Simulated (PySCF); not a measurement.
Finite-field polarisability of P²⁺ (phosphorus, charge +2)

[Ne] 3s2 3p1, 2P determinant. All numbers are calculated (PySCF 2.14, the spin-free X2C one-electron Hamiltonian (Gaussian nucleus), in ANO-RCC-VTZP (5s4p2d1f, 34 functions)). Frozen: [Ne]. Energy changes in a uniform field (μhartree):

```
axis  F (au)        HF       MP2      CCSD   CCSD(T)
   x  0.0045   -98.615   -95.707   -94.549   -94.452
   x   0.009  -394.473  -382.844  -378.215  -377.824
   y  0.0047  -100.150   -97.761   -96.015   -95.968
   y  0.0094  -400.679  -391.128  -384.147  -383.955
```

By symmetry the remaining axis equals x.

Derive α along x at CCSD(T) from the two fields.

With ΔE = −αF²/2 − γF⁴/24, α = −(16 ΔE(F) − ΔE(2F))/(6F²) = 9.328 bohr³.

And the mean polarisability at each level?

The components xx, yy, zz at CCSD(T) are 9.328, 8.688, 9.328, the third axis being equal by symmetry to one of the two computed. Means: HF 9.515, MP2 9.252, CCSD 9.123, CCSD(T) 9.115 bohr³.

The basis has no added diffuse functions, which lowers α.
